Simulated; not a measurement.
Computed with an electronic-structure code on PBE0-D4/def2-TZVP structures; ΔE is electronic, products minus reactants. CCSD(T)/CBS is the MP2 limit (def2-TZVPP, def2-QZVPP) plus CCSD(T) − MP2 in def2-TZVPP, frozen cores. This one scheme is used for every species. DFT in def2-TZVPP. HSE06 is defined as in plane-wave codes. For Br outer-core shells are correlated without core-valence functions, which leaves a few kJ/mol of doubt a bond. Scalar relativity is left out up to krypton. Each species was taken in one conformer, which may not be the lowest.

`COB(F)Br` + H₂ → `COBBr` + H–F  (hydrogenolysis of a B–F bond)

`COB(F)Br`:

Cartesian coordinates in Å:
```
C 0.418 -0.914 0.509
O -0.157 -0.345 -0.651
B -0.534 0.919 -0.817
F -1.049 1.277 -1.977
Br -0.379 2.286 0.540
H -0.154 -1.806 0.767
H 1.446 -1.201 0.284
H 0.408 -0.215 1.346
```

H₂:

Cartesian coordinates in Å:
```
H 0.169 0.245 0.224
H -0.169 -0.245 -0.224
```

`COBBr`:

```xyz
8

C     0.232   -1.081    0.302
O     0.108    0.300    0.594
B    -0.255    1.184   -0.332
Br   -0.390    3.029    0.180
H    -0.455   -1.635    0.943
H     0.004   -1.289   -0.747
H     1.254   -1.392    0.523
H    -0.499    0.885   -1.462
```

H–F:

Z-matrix (Å, degrees):
```
F
H 1 0.920
```

Q: Is it downhill or uphill in electronic energy at CCSD(T)/CBS, and by how much? (Best estimate.)

A: Computed: Uphill: ΔE = +110.3 kJ/mol.

Q: What do these levels give: B97M-V, HSE06-D4, PBE-QIDH, HF/def2-SVP, SCS-MP2/def2-QZVPP, CCSD/CBS(def2)? (An estimate is asked.)

A: the program gave: B97M-V 126.1, HSE06-D4 113.1, PBE-QIDH 113.0, HF/def2-SVP 121.4, SCS-MP2/def2-QZVPP 111.5, CCSD/CBS(def2) 108.5 kJ/mol.

Largest T1 diagnostic among the species: 0.011.

From r2SCAN to r2SCAN0 (25 % exact exchange), in def2-TZVPP and without D4, ΔE moves by −4.1 kJ/mol. Leaving LDA and LC-ωPBE aside and taking each functional with its dispersion term where it has one, the values spread over 13.1 kJ/mol, from PBE-QIDH to B97M-V. LDA lies +10.3 kJ/mol from PBE without D4. The D4 term adds +4.7 kJ/mol with B3LYP and +2.4 kJ/mol with PBE0; it sums over pairs of atoms, weighted by their polarisabilities, and B3LYP, whose exchange is more repulsive, gets the larger term.

B3LYP here is the variant with VWN-RPA as its local correlation; programs differ in this.

Wall times of runs on species here (2 to 8 atoms): CCSD(T)/def2-QZVPP single point (2 runs), 0.15 to 0.75 s each on 2 threads; PBE0-D4/def2-TZVPP single point (4 runs), 0.05 to 2.4 s each on 2 to 4 threads; B97M-V/def2-TZVPP single point (4 runs), 0.15 to 7.5 s each on 2 to 4 threads; PBE0-D4/def2-TZVP relaxation (4 runs), 0.15 to 25 s each on 2 to 4 threads; CCSD(T)/def2-TZVPP single point (4 runs), 0.1 s to 2.3 min each on 2 to 4 threads; PBE0-D4/def2-TZVP vibrational analysis (4 runs), 0.15 s to 1.8 min each on 2 to 4 threads. The processor was Arm Neoverse V1 (where recorded). Some hosts were shared, and the program was a development build.
